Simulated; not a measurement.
Program: an electronic-structure code. Geometries: PBE0-D4/def2-TZVP. ΔE: electronic, gas phase. CCSD(T)/CBS is the MP2 limit (def2-TZVPP, def2-QZVPP) plus CCSD(T) − MP2 in def2-TZVPP, frozen cores. DFT in def2-TZVPP. B3LYP here is the variant with VWN-RPA as its local correlation; programs differ in this. For Se, Ti outer-core shells are correlated without core-valence functions, which leaves a few kJ/mol of doubt a bond. Scalar relativity is left out up to krypton. Each species was taken in one conformer, which may not be the lowest.

`CO[SiH](F)[Se]C` + `C[Se][Ti]([OH])([F])[F]` → `C[Se][Ti]([F])([F])[Se]C` + `CO[SiH](O)F`  (redistribution)

`CO[SiH](F)[Se]C`:

Z-matrix (Å, degrees):
```
C
O 1 1.412
H 1 1.090 2 107.9
H 1 1.094 2 111.4 3 119.5
H 1 1.095 2 111.1 3 -119.1
Si 2 1.622 1 126.0 3 -175.0
Se 6 2.252 2 109.9 1 61.2
F 6 1.589 2 105.4 1 -177.5
H 6 1.484 2 113.5 1 -61.4
C 7 1.960 6 95.9 2 -163.2
H 10 1.087 7 110.1 6 -79.0
H 10 1.089 7 110.2 6 43.3
H 10 1.088 7 106.4 6 161.9
```

`C[Se][Ti]([OH])([F])[F]`:

Cartesian coordinates in Å:
```
C 1.457 0.109 -1.338
Se -0.505 0.211 -1.418
Ti -0.753 0.011 0.961
O -2.492 0.050 1.247
F 0.014 -1.495 1.446
F 0.096 1.351 1.724
H 1.766 -0.849 -0.925
H 1.852 0.931 -0.745
H 1.812 0.196 -2.364
H -3.247 -0.515 1.413
```

`C[Se][Ti]([F])([F])[Se]C`:

Z-matrix (Å, degrees):
```
C
Se 1 1.963
H 1 1.088 2 110.2
H 1 1.088 2 109.1 3 -121.5
H 1 1.088 2 106.7 3 119.0
Ti 2 2.398 1 96.5 3 51.8
F 6 1.752 2 105.3 1 -178.7
F 6 1.752 2 110.5 1 -48.2
Se 6 2.398 2 104.9 1 64.8
C 9 1.963 6 96.5 2 64.8
H 10 1.088 9 106.7 6 170.8
H 10 1.088 9 109.1 6 -69.7
H 10 1.088 9 110.2 6 51.8
```

`CO[SiH](O)F`:

Z-matrix (Å, degrees):
```
C
O 1 1.412
H 1 1.091 2 108.1
H 1 1.095 2 111.2 3 -119.0
H 1 1.094 2 111.3 3 119.4
Si 2 1.623 1 125.5 3 -176.0
F 6 1.595 2 107.9 1 49.5
O 6 1.619 2 108.8 1 170.5
H 6 1.471 2 114.0 1 -68.9
H 8 0.958 6 118.6 2 -39.6
```

```json
{"level": "PBE0-D4", "ΔE (kJ/mol)": "-30.1", "difference from CCSD(T)/CBS": "11.3"}
{"level": "B3LYP-D4", "ΔE (kJ/mol)": "-35.0", "difference from CCSD(T)/CBS": "6.4"}
{"level": "ωB97X-V", "ΔE (kJ/mol)": "-23.2", "difference from CCSD(T)/CBS": "18.2"}
{"level": "ωB97M-V", "ΔE (kJ/mol)": "-28.6", "difference from CCSD(T)/CBS": "12.8"}
{"level": "B2PLYP", "ΔE (kJ/mol)": "-45.0", "difference from CCSD(T)/CBS": "-3.6"}
{"level": "PBE", "ΔE (kJ/mol)": "-25.8", "difference from CCSD(T)/CBS": "15.6"}
{"level": "r2SCAN", "ΔE (kJ/mol)": "-34.1", "difference from CCSD(T)/CBS": "7.3"}
{"level": "PBE0", "ΔE (kJ/mol)": "-28.3", "difference from CCSD(T)/CBS": "13.1"}
{"level": "B3LYP", "ΔE (kJ/mol)": "-32.1", "difference from CCSD(T)/CBS": "9.3"}
{"level": "HF/def2-TZVPP", "ΔE (kJ/mol)": "-27.0", "difference from CCSD(T)/CBS": "14.4"}
{"level": "MP2/def2-TZVPP", "ΔE (kJ/mol)": "-53.0", "difference from CCSD(T)/CBS": "-11.6"}
{"level": "HF/def2-QZVPP", "ΔE (kJ/mol)": "-27.9", "difference from CCSD(T)/CBS": "13.5"}
{"level": "MP2/def2-QZVPP", "ΔE (kJ/mol)": "-52.6", "difference from CCSD(T)/CBS": "-11.2"}
{"level": "SCS-MP2/def2-QZVPP", "ΔE (kJ/mol)": "-46.9", "difference from CCSD(T)/CBS": "-5.5"}
{"level": "HF/CBS(def2)", "ΔE (kJ/mol)": "-28.0", "difference from CCSD(T)/CBS": "13.4"}
{"level": "MP2/CBS(def2)", "ΔE (kJ/mol)": "-51.7", "difference from CCSD(T)/CBS": "-10.3"}
{"level": "CCSD(T)/CBS", "ΔE (kJ/mol)": "-41.4", "difference from CCSD(T)/CBS": "0"}
```

Largest T1 diagnostic among the species: 0.022, so the coupled-cluster value is less sure than usual.

In def2-TZVPP, CCSD(T) changes the Hartree–Fock value by −15.8 kJ/mol (the triples alone add −8.1 kJ/mol) and MP2 changes it by −26.0 kJ/mol.

CCSD(T)/CBS has its own doubt, a few kJ/mol and more with outer-core shells, so smaller differences from it don't rank the levels.

Wall-clock times of runs on species here (10 to 13 atoms): PBE0-D4/def2-TZVPP single point (4 runs), 2.2 to 4.7 s each on 2 to 4 threads, plus one NVIDIA H100 GPU for 3 of the runs; wB97X-V/def2-TZVPP single point (4 runs), 3.3 to 7.5 s each on 2 to 4 threads, plus one NVIDIA H100 GPU for 3 of the runs; B97M-V/def2-TZVPP single point (2 runs), 4.9 to 8 s each on 4 threads, plus one NVIDIA H100 GPU for one of the runs; wB97M-V/def2-TZVPP single point (4 runs), 4.1 to 10 s each on 2 to 4 threads, plus one NVIDIA H100 GPU for 3 of the runs; CCSD(T)/def2-TZVPP single point (4 runs), 12 s to 2.1 min each on 2 to 4 threads, plus one NVIDIA H100 GPU for 3 of the runs; PBE0-D4/def2-TZVP vibrational analysis (2 runs), 97 s to 1.8 min each on 4 threads, plus one NVIDIA H100 GPU for one of the runs. The processor was AMD EPYC 7R13 (where recorded). Some hosts and some GPUs were shared, so the times are rough. The program was a development build.
